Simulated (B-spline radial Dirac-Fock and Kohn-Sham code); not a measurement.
These are calculated numbers from a B-spline atomic structure program; the model is one-electron (LDA, Dirac) transition rates at Dirac-Fock energies. Free neutral atoms.

Problem. Order these holes by natural width, smallest first.
A. No M4 (3d3/2)
B. Tb M4 (3d3/2)
C. Si L3 (2p3/2)
D. Sc L2 (2p1/2)
E. Tb L2 (2p1/2)

Solution. C (0.0190 eV), D (0.234 eV), B (1.57 eV), E (3.97 eV), A (5.14 eV).
